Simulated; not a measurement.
Calculated with an electronic-structure code (gas phase, PBE0-D4/def2-TZVP geometries, no zero-point term in ΔE). CBS: MP2 limit from def2 TZ/QZ plus the TZ coupled-cluster correction, frozen cores. This one scheme is used for every species. DFT in def2-TZVPP. B3LYP here is the variant with VWN-RPA as its local correlation; programs differ in this. For Ge outer-core shells are correlated without core-valence functions, which leaves a few kJ/mol of doubt a bond. Scalar relativity is left out up to krypton. One conformer a species, not always the lowest.

`[SiH3][S][GeH3]` + `C=[CH][Al]([OH])[OH]` → `C=C[SiH2][S][GeH3]` + `[OH][AlH][OH]`  (redistribution)

```tsv
level	ΔE (kJ/mol)
B3LYP-D4	-0.6
B3LYP	8.4
```

(1) What does CCSD(T)/CBS give? (Best estimate.)

Largest T1 diagnostic among the species: 0.013.

## Answers

(1) The calculation gave: -0.6 kJ/mol. The listed levels differ from it by 0.0, 9.0 kJ/mol.

The D4 term adds −9.0 kJ/mol with B3LYP and −5.1 kJ/mol with PBE0; it sums over pairs of atoms, weighted by their polarisabilities, and B3LYP, whose exchange is more repulsive, gets the larger term. In def2-TZVPP, CCSD(T) changes the Hartree–Fock value by −9.4 kJ/mol (the triples alone add −1.9 kJ/mol) and MP2 changes it by −13.4 kJ/mol.

CCSD(T)/CBS has its own doubt, a few kJ/mol and more with outer-core shells, so smaller differences from it don't rank the levels.

Wall times of runs on species here: PBE0-D4/def2-TZVP vibrational analysis (3 runs), 11 s to 2.2 min each. They ran on 2 to 4 threads of Intel Xeon 6975P-C (where recorded), plus one NVIDIA H100 GPU for one of the runs. Some shared hosts and GPUs; development build.
